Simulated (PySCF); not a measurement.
Several species in one continuum solvent.

All values: PBE0/pcSseg-1 (PySCF, non-relativistic), each on one gas-phase PBE0-D3(BJ)/def2-SVP geometry that isn't relaxed in the solvent. The solvent is an IEF-PCM continuum (cavity from Bondi-type radii × 1.2). Specific hydrogen bonds and non-electrostatic terms are outside this model.

Problem. Order them by E(solvent) − E(gas) in dimethylsulfoxide (ε = 46.83), most negative first (kcal/mol).
A. `[NH2:1][Si@@H:2]([SiH3:3])[c:4]1[cH:5][cH:6][cH:7][cH:8][cH:9]1` with H–N1–Si2–Si3 43° and -177°, N1–Si2–C4–C5 -31°
B. `[SiH3:1][N:2]([SiH3:3])[C@@:4]12[C@@H:5]3[C@H:6]4[C@@H:7]3[C@@H:8]1[C@@H:9]24` with Si1–N2–C4–C5 88°
C. `[CH3:1][C:2]#[C:3][C:4]#[C:5][CH2:6][N:7]([SiH3:8])[SiH3:9]` with C5–C6–N7–Si8 -85°
D. `[N:1]#[C:2]/[CH:3]=[CH:4]\[CH2:5][SiH2:6]/[CH:7]=[CH:8]/[SiH3:9]` with C3–C4–C5–Si6 -101°, C4–C5–Si6–C7 59°, C5–Si6–C7–C8 52°
E. `[N:1]#[C:2][Si@@H:3](/[CH:4]=[CH:5]/[SiH3:6])[CH:7]1[CH2:8][CH2:9]1` with C2–Si3–C4–C5 2°, C2–Si3–C7–C8 151°
F. `[SiH3:1][NH:2][SiH2:3][c:4]1[cH:5][cH:6][cH:7][cH:8][cH:9]1` with Si1–N2–Si3–C4 -134°, N2–Si3–C4–C5 -151°
G. `[N:1]#[C:2]/[CH:3]=[CH:4]/[CH2:5][SiH2:6]/[CH:7]=[CH:8]/[SiH3:9]` with C3–C4–C5–Si6 -95°, C4–C5–Si6–C7 66°, C5–Si6–C7–C8 -85°

Solution. G (-7.6), D (-6.5), E (-5.6), A (-4.9), C (-4.3), F (-3.8), B (-1.6).

```
                                                  SMILES  charge  ΔE (kcal/mol)  polarisation term (kcal/mol)  HOMO shift (eV)  dipole gas (D)  dipole solvent (D)  atoms
                              N#C/C=C/C[SiH2]/C=C/[SiH3]       0           -7.6                          -9.6            +0.15            4.74                6.50     20
                              N#C/C=C\C[SiH2]/C=C/[SiH3]       0           -6.5                          -8.1            +0.15            3.81                5.46     20
                            N#C[Si@@H](/C=C/[SiH3])C1CC1       0           -5.6                          -6.7            +0.24            3.99                5.18     20
                                N[Si@@H]([SiH3])c1ccccc1       0           -4.9                          -5.4             0.00            1.40                1.71     20
                                 CC#CC#CCN([SiH3])[SiH3]       0           -4.3                          -5.2            -0.16            1.17                1.32     20
                                   [SiH3]N[SiH2]c1ccccc1       0           -3.8                          -4.2            +0.05            1.31                1.67     20
[SiH3]N([SiH3])[C@@]12[C@@H]3[C@H]4[C@@H]3[C@@H]1[C@H]42       0           -1.6                          -1.7            +0.09            0.68                0.73     20
```

Over the 7 neutral species the correlation coefficient of ΔE with the squared gas-phase dipole is -0.86. The polarisation term is half the interaction of the solute with the induced surface charges.

Run times: 14 timed runs behind this (PBE0/pcSseg-1 NMR shielding; inputs of 20 atoms) took 24 to 60 s of wall time each (median 47 s), on one thread of AMD EPYC 9B45 or Arm Neoverse V1. The hosts were shared with other jobs.
